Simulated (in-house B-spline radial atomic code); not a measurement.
Inner levels of bohrium as electrons are removed. A shift is the extra binding of the orbital against the neutral atom ([Rn] 5f14 6d5 7s2). The density at the nucleus is averaged over the nuclear charge. Computed with an all-electron radial atomic-structure program (B-spline basis): Dirac-Hartree-Fock, average of the configuration, finite nuclei.

For ions that NIST doesn't list, the configuration is carried over from the isoelectronic series.

```
  ion  configuration  shift of 3d5/2 (eV)  shift of 3s1/2 (eV)  shift of 4s1/2 (eV)  radius of 3d5/2 (bohr)  radius of 3s1/2 (bohr)  radius of 4s1/2 (bohr)  Σ<r²> (bohr²)  change of density at nucleus (bohr⁻³)
Bh58+  [Kr] 4d10 4f3              2965.37              2974.26              2708.07                 0.11561                 0.11497                 0.23814         1.8477                               -45428.4
Bh59+  [Kr] 4d10 4f2              3078.28              3088.15              2802.53                  0.1155                 0.11492                 0.23741         1.7682                                 -42914
Bh60+  [Kr] 4d10 4f1              3192.48              3203.35              2897.78                 0.11538                 0.11487                 0.23667         1.6906                               -40341.2
Bh61+      [Kr] 4d10              3307.95              3319.84              2993.83                 0.11527                 0.11482                 0.23594         1.6151                                 -37710
Bh62+       [Kr] 4d9              3419.17              3431.64              3084.36                 0.11527                 0.11475                 0.23529         1.5294                               -34158.3
Bh63+       [Kr] 4d8               3531.3              3544.35              3175.47                 0.11514                 0.11468                 0.23465         1.4451                               -30551.8
Bh64+       [Kr] 4d7              3644.34              3657.95              3267.14                 0.11501                  0.1146                 0.23401         1.3624                               -26890.7
Bh65+       [Kr] 4d6              3758.29              3772.46              3359.39                 0.11488                 0.11453                 0.23337          1.281                               -23174.5
```

Timing: 9 timed runs behind this took 0.64 to 2.6 s of wall time each (median 0.73 s), on one thread (processor not recorded).
